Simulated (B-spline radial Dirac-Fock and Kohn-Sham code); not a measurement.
# Compton profile of Md

System: the Md atom, configuration 1s2 2s2 2p6 3s2 3p6 3d10 4s2 4p6 4d10 4f14 5s2 5p6 5d10 5f13 6s2 6p6 6d1 7s1 (not the ground configuration).

Input file task.json (cfg lists n, l and occupation; rrms is the nuclear radius in fm):

```json
{"items": [{
  "Z": 101,
  "q": 0,
  "cfg": [[1, 0, 2], [2, 0, 2], [2, 1, 6], [3, 0, 2], [3, 1, 6], [3, 2, 10], [4, 0, 2], [4, 1, 6], [4, 2, 10], [4, 3, 14], [5, 0, 2], [5, 1, 6], [5, 2, 10], [5, 3, 13], [6, 0, 2], [6, 1, 6], [6, 2, 1], [7, 0, 1]],
  "A": 258,
  "rrms": 5.8921,
  "do": ["scatter"],
  "s": [0.0, 0.07, 0.09, 0.1, 0.13, 0.16, 0.2, 0.24, 0.3, 0.36, 0.45, 0.55, 0.68, 0.83, 1.03, 1.26, 1.55, 1.91, 2.35, 2.9, 3.56, 4.38, 5.4],
  "pz": [0, 0.1, 0.2, 0.3, 0.4, 0.5, 0.6, 0.8, 1.0, 1.2, 1.4, 1.6, 1.8, 2.0, 2.5, 3.0, 4.0, 5.0, 7.0, 10.0, 15.0, 20.0, 30.0, 40.0, 60.0, 100.0],
  "hv_scatter": [1000, 2000, 5000, 10000, 17479.3, 20000, 200000, 500000]
}]}
```

Command: `python xray_run.py task.json out`

Method: the impulse approximation on relativistic Hartree-Fock (Dirac-Fock) wave functions, averaged over the configuration. Computed with a radial B-spline solver. pz is in atomic units of momentum; subshell profiles are per electron, for a selection of subshells; open shells are spread over both j values by their weights.

| pz | J total | J 3d5/2 | J 4s1/2 | J 5p1/2 | J 7s1/2 |
| --- | --- | --- | --- | --- | --- |
| 0 | 12.53 | 0.0225 | 0.0982 | 0.127 | 1.78 |
| 0.1 | 12.30 | 0.0225 | 0.0982 | 0.127 | 1.57 |
| 0.2 | 11.74 | 0.0225 | 0.0980 | 0.127 | 1.07 |
| 0.3 | 11.06 | 0.0225 | 0.0978 | 0.127 | 0.588 |
| 0.4 | 10.46 | 0.0225 | 0.0974 | 0.127 | 0.269 |
| 0.5 | 9.991 | 0.0225 | 0.0969 | 0.127 | 0.117 |
| 0.6 | 9.620 | 0.0225 | 0.0964 | 0.127 | 0.0647 |
| 0.8 | 8.968 | 0.0225 | 0.0949 | 0.127 | 0.0531 |
| 1 | 8.325 | 0.0225 | 0.0931 | 0.126 | 0.0464 |
| 1.2 | 7.715 | 0.0225 | 0.0910 | 0.124 | 0.0317 |
| 1.4 | 7.183 | 0.0225 | 0.0885 | 0.122 | 0.0184 |
| 1.6 | 6.739 | 0.0225 | 0.0858 | 0.119 | 0.00985 |
| 1.8 | 6.371 | 0.0225 | 0.0827 | 0.114 | 0.00539 |
| 2 | 6.054 | 0.0225 | 0.0795 | 0.109 | 0.00349 |
| 2.5 | 5.357 | 0.0225 | 0.0707 | 0.0927 | 0.00276 |
| 3 | 4.682 | 0.0225 | 0.0613 | 0.0734 | 0.00250 |
| 4 | 3.455 | 0.0225 | 0.0431 | 0.0380 | 0.00103 |
| 5 | 2.627 | 0.0224 | 0.0285 | 0.0177 | 0.000370 |
| 7 | 1.853 | 0.0223 | 0.0133 | 0.0103 | 0.000280 |
| 10 | 1.225 | 0.0214 | 0.0107 | 0.00658 | 6.47e-05 |
| 15 | 0.6257 | 0.0175 | 0.00592 | 0.00116 | 3.45e-05 |
| 20 | 0.3616 | 0.0119 | 0.00163 | 0.000998 | 9.94e-06 |
| 30 | 0.1487 | 0.00392 | 0.000999 | 0.000199 | 3.66e-06 |
| 40 | 0.07308 | 0.00111 | 0.000448 | 6.29e-05 | 1.81e-06 |
| 60 | 0.02451 | 9.98e-05 | 4.41e-05 | 4.73e-05 | < 1e-6 |
| 100 | 0.006140 | 2.26e-06 | 2.73e-05 | 9.45e-06 | < 1e-6 |

J(0) = 12.53. The 7s1/2 subshell gives the largest part, 14 %.

Mean momentum ⟨p⟩ by subshell (a.u.): 1s1/2 135, 2s1/2 47.9, 2p1/2 61.5, 2p3/2 46.2, 3s1/2 23.2, 3p1/2 27.6, 3p3/2 23.0, 3d3/2 27.6, 3d5/2 26.4, 4s1/2 12.5, 4p1/2 14.1, 4p3/2 12.2, 4d3/2 13.8, 4d5/2 13.3, 4f5/2 14.8, 4f7/2 14.5, 5s1/2 6.48, 5p1/2 6.99, 5p3/2 6.09, 5d3/2 6.27, 5d5/2 6.01, 5f5/2 4.95, 5f7/2 4.77, 6s1/2 2.67, 6p1/2 2.70, 6p3/2 2.12, 6d3/2 0.841, 6d5/2 0.794, 7s1/2 0.587.
